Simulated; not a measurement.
CHF2I, SMILES `FC(F)I`, relaxed with RKS PBE0-D4/def2-TZVP from a PBE-D4/def2-SVP geometry. The force threshold is 0.005 eV/Å; the program also tests the step.

Total charge 0; spin multiplicity 1. I takes the def2 core potential.

Start:

```xyz
5

F    -0.648   -0.238   -1.221
C     0.125   -0.082   -0.138
F     1.033    0.874   -0.368
I    -1.130    0.485    1.595
H     0.620   -1.039    0.132
```

| step | energy (eV) | largest force (eV/Å) | largest move (Å) |
| --- | --- | --- | --- |
| 1 | -14584.6406 | 0.630 | 0.000 |
| 2 | -14584.6687 | 0.276 | 0.063 |
| 3 | -14584.6745 | 0.154 | 0.024 |
| 4 | -14584.6751 | 0.025 | 0.007 |
| 5 | -14584.6751 | 0.013 | 0.001 |
| 6 | -14584.6751 | 0.001 | 0.001 |

End:

```xyz
5

F    -0.643   -0.235   -1.206
C     0.116   -0.085   -0.119
F     1.021    0.865   -0.362
I    -1.108    0.478    1.560
H     0.613   -1.024    0.126
```

It took 15 s on 2 threads of a server CPU on a shared host, with 0.32 GiB of host memory at the peak.
